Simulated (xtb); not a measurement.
xtb input (GFN2-xTB):

```bash
xtb mol.xyz --gfn 2 --sp --chrg 0 --uhf 1
```
mol.xyz:
```
10

C     -1.97382677     0.22696237     0.26162228
C     -1.61087986    -1.08532423     0.28718664
O     -0.32541753    -1.29716267     0.12051672
C      0.24870522    -0.03160963    -0.03279016
C     -0.74043031     0.91008666     0.05030731
C      1.68065229     0.02305711    -0.23530564
O      2.29298358     1.05845570    -0.38058643
H     -2.95910483     0.64047378     0.37480889
H     -0.58844774     1.97354823    -0.03251414
H      2.18170079    -0.96339996    -0.24785964
```

Output:

```
-----------------------------------------------------------
     |                   =====================                   |
     |                           x T B                           |
     |                   =====================                   |
     |                         S. Grimme                         |
     |          Mulliken Center for Theoretical Chemistry        |
     |                    University of Bonn                     |
      -----------------------------------------------------------

   xtb is free software: you can redistribute it and/or modify it under
   the terms of the GNU Lesser General Public License as published by
   the Free Software Foundation, either version 3 of the License, or
   (at your option) any later version.

   xtb is distributed in the hope that it will be useful,
   but WITHOUT ANY WARRANTY; without even the implied warranty of
   MERCHANTABILITY or FITNESS FOR A PARTICULAR PURPOSE.  See the
   GNU Lesser General Public License for more details.

   Cite this work as:
   * C. Bannwarth, E. Caldeweyher, S. Ehlert, A. Hansen, P. Pracht,
     J. Seibert, S. Spicher, S. Grimme, WIREs Comput. Mol. Sci., 2020, 11,
     e01493. DOI: 10.1002/wcms.1493

   for GFN2-xTB:
   * C. Bannwarth, S. Ehlert and S. Grimme., J. Chem. Theory Comput., 2019,
     15, 1652-1671. DOI: 10.1021/acs.jctc.8b01176
   for GFN1-xTB:
   * S. Grimme, C. Bannwarth, P. Shushkov, J. Chem. Theory Comput., 2017,
     13, 1989-2009. DOI: 10.1021/acs.jctc.7b00118
   for GFN0-xTB:
   * P. Pracht, E. Caldeweyher, S. Ehlert, S. Grimme, ChemRxiv, 2019, preprint.
     DOI: 10.26434/chemrxiv.8326202.v1
   for GFN-FF:
   * S. Spicher and S. Grimme, Angew. Chem. Int. Ed., 2020, 59, 15665-15673.
     DOI: 10.1002/anie.202004239

   for ALPB and GBSA implicit solvation:
   * S. Ehlert, M. Stahn, S. Spicher, S. Grimme, J. Chem. Theory Comput.,
     2021, 17, 4250-4261. DOI: 10.1021/acs.jctc.1c00471

   for ddCOSMO and CPCM-X implicit solvation:
   * M. Stahn, S. Ehlert, S. Grimme, J. Phys. Chem. A,
     2023, XX, XXXX-XXXX. DOI: 10.1021/acs.jpca.3c04382

   for DFT-D4:
   * E. Caldeweyher, C. Bannwarth and S. Grimme, J. Chem. Phys., 2017,
     147, 034112. DOI: 10.1063/1.4993215
   * E. Caldeweyher, S. Ehlert, A. Hansen, H. Neugebauer, S. Spicher,
     C. Bannwarth and S. Grimme, J. Chem. Phys., 2019, 150, 154122.
     DOI: 10.1063/1.5090222
   * E. Caldeweyher, J.-M. Mewes, S. Ehlert and S. Grimme, Phys. Chem. Chem. Phys.
     2020, 22, 8499-8512. DOI: 10.1039/D0CP00502A

   for sTDA-xTB:
   * S. Grimme and C. Bannwarth, J. Chem. Phys., 2016, 145, 054103.
     DOI: 10.1063/1.4959605

   in the mass-spec context:
   * V. Asgeirsson, C. Bauer and S. Grimme, Chem. Sci., 2017, 8, 4879.
[...]
         :: gradient norm              0.038253625343 Eh/a0 ::
         :: HOMO-LUMO gap              2.415351954410 eV    ::
         ::.................................................::
         :: SCC energy               -20.459519990748 Eh    ::
         :: -> isotropic ES            0.027852371433 Eh    ::
         :: -> anisotropic ES          0.000794519732 Eh    ::
         :: -> anisotropic XC          0.004152617931 Eh    ::
         :: -> dispersion             -0.006508884546 Eh    ::
         :: repulsion energy           0.240941458789 Eh    ::
         :: add. restraining           0.000000000000 Eh    ::
         :: total charge               0.000000000664 e     ::
         :::::::::::::::::::::::::::::::::::::::::::::::::::::

           -------------------------------------------------
          |                Property Printout                |
           -------------------------------------------------

    * Orbital Energies and Occupations

         #    Occupation            Energy/Eh            Energy/eV
      -------------------------------------------------------------
         1        2.0000           -0.7693758             -20.9358
       ...           ...                  ...                  ...
         6        2.0000           -0.6236754             -16.9711
         7        2.0000           -0.6046490             -16.4533
         8        2.0000           -0.5974967             -16.2587
         9        2.0000           -0.5846782             -15.9099
        10        2.0000           -0.5447793             -14.8242
        11        2.0000           -0.5385750             -14.6554
        12        2.0000           -0.5233669             -14.2415
        13        2.0000           -0.5089126             -13.8482
        14        2.0000           -0.5056396             -13.7592
        15        2.0000           -0.4619736             -12.5709
        16        2.0000           -0.4280197             -11.6470
        17        2.0000           -0.4211203             -11.4593
        18        1.0000           -0.3947681             -10.7422 (HOMO)
        19                         -0.3060055              -8.3268 (LUMO)
        20                         -0.2162480              -5.8844
        21                         -0.1750207              -4.7626
        22                          0.0311929               0.8488
        23                          0.0647089               1.7608
        24                          0.1238845               3.3711
        25                          0.1636888               4.4542
        26                          0.2044633               5.5637
        27                          0.2752817               7.4908
        28                          0.3926592              10.6848
        29                          0.4238964              11.5348
       ...                                ...                  ...
        31                          0.6637697              18.0621
      -------------------------------------------------------------
                  HL-Gap            0.0887626 Eh            2.4154 eV
             Fermi-level           -0.3791653 Eh          -10.3176 eV

     #   Z          covCN         q      C6AA      α(0)
     1   6 C        2.979    -0.048    29.183     8.861
     2   6 C        2.182     0.079    28.615     8.653
     3   8 O        1.722    -0.159    16.698     5.517
     4   6 C        3.090     0.084    26.034     8.363
     5   6 C        3.049    -0.026    28.609     8.772
     6   6 C        2.758     0.200    23.733     7.978
     7   8 O        0.857    -0.323    20.200     6.026
     8   1 H        0.926     0.068     2.104     2.268
     9   1 H        0.926     0.079     1.987     2.205
    10   1 H        0.922     0.045     2.379     2.412

 Mol. C6AA /au·bohr⁶  :       1517.098213
 Mol. C8AA /au·bohr⁸  :      37476.702983
 Mol. α(0) /au        :         61.055776

Wiberg/Mayer (AO) data.
largest (>0.10) Wiberg bond orders for each atom

 ---------------------------------------------------------------------------
     #   Z sym  total        # sym  WBO       # sym  WBO       # sym  WBO
 ---------------------------------------------------------------------------
     1   6 C    3.968 --     2 C    1.576     5 C    1.289     8 H    0.972
     2   6 C    3.198 --     1 C    1.576     3 O    1.263     4 C    0.164
     3   8 O    2.472 --     2 C    1.263     4 C    1.013
     4   6 C    3.882 --     5 C    1.499     6 C    1.101     3 O    1.013
                             2 C    0.164
     5   6 C    3.980 --     4 C    1.499     1 C    1.289     9 H    0.961
     6   6 C    3.939 --     7 O    1.826     4 C    1.101    10 H    0.930
     7   8 O    2.110 --     6 C    1.826
     8   1 H    0.995 --     1 C    0.972
     9   1 H    0.994 --     5 C    0.961
    10   1 H    0.998 --     6 C    0.930
 ---------------------------------------------------------------------------

Topologies differ in total number of bonds
Writing topology from bond orders to xtbtopo.mol

molecular dipole:
                 x           y           z       tot (Debye)
 q only:       -0.934      -0.185       0.141
   full:       -0.960      -0.321       0.152       2.601
molecular quadrupole (traceless):
                xx          xy          yy          xz          yz          zz
 q only:       -0.700      -5.265      -0.077       0.528       0.789       0.777
  q+dip:       -1.276      -8.314       0.894       0.736       1.138       0.382
   full:       -2.208      -7.476      -0.182       1.105       1.203       2.390

           -------------------------------------------------
          | TOTAL ENERGY              -20.218578531960 Eh   |
          | GRADIENT NORM               0.038253625343 Eh/α |
          | HOMO-LUMO GAP               2.415351954410 eV   |
           -------------------------------------------------

------------------------------------------------------------------------
Note: The following floating-point exceptions are signalling: IEEE_UNDERFLOW_FLAG IEEE_DENORMAL
normal termination of xtb
------------------------------------------------------------------------
 total:
 SCF:
```
